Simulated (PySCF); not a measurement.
# Core-level binding energies of B(SMe2)F3

Compound: B(SMe2)F3, C₂H₆BF₃S.
Cartesian coordinates in Å at the PBE0-D3(BJ)/def2-SVP level; atoms count from 1:
```
atom  x, y, z in Å
B1     0.507    0.648   -1.591
S2     0.408    0.641    0.571
C3     0.940   -1.056    0.848
C4    -1.376    0.494    0.758
H5     0.416   -1.723    0.150
H6     0.762   -1.346    1.892
H7     2.017   -1.079    0.635
H8    -1.757   -0.264    0.060
H9    -1.631    0.246    1.797
H10   -1.796    1.474    0.497
F11    1.837    0.559   -1.801
F12   -0.090    1.819   -1.893
F13   -0.205   -0.466   -1.899
```

Theory: delta-SCF UKS SCAN, pcX-2 on the ionised atom, pcseg-1 elsewhere, spin-free X2C in PySCF 2.14.0. These are vertical core ionisation energies against the vacuum level, from separate self-consistent calculations with and without the core hole.

Problem. What binding energy does each computed site have?

Solution. 
```tsv
atom(s)	environment	level	binding energy (eV)	count
S2	sulfur bonded to B and 2 C	S 1s	2478.54	1
F11/F12/F13	fluorine bonded to B	F 1s	692.36	3
C3/C4	carbon bonded to S and 3 H	C 1s	292.07	2
B1	boron bonded to 3 F and S	B 1s	199.49	1
```

Problem. Give the binding energy of S 1s of S2 in hartree and in kJ/mol.

Solution. 2478.54 eV = 91.0847 Eh = 239143 kJ/mol.

Topologically equivalent atoms share the value of their first member; where this conformer doesn't relate them by symmetry, their own values could differ. Not every level is listed. Isolated species at its PBE0-D3(BJ)/def2-SVP geometry, gas phase.

Cost: the PySCF run behind this (13 atoms in its input) took 47 s of wall time on one thread of Arm Neoverse V1, with a peak memory of 0.62 GiB. The host was shared with other jobs, which can slow a run.
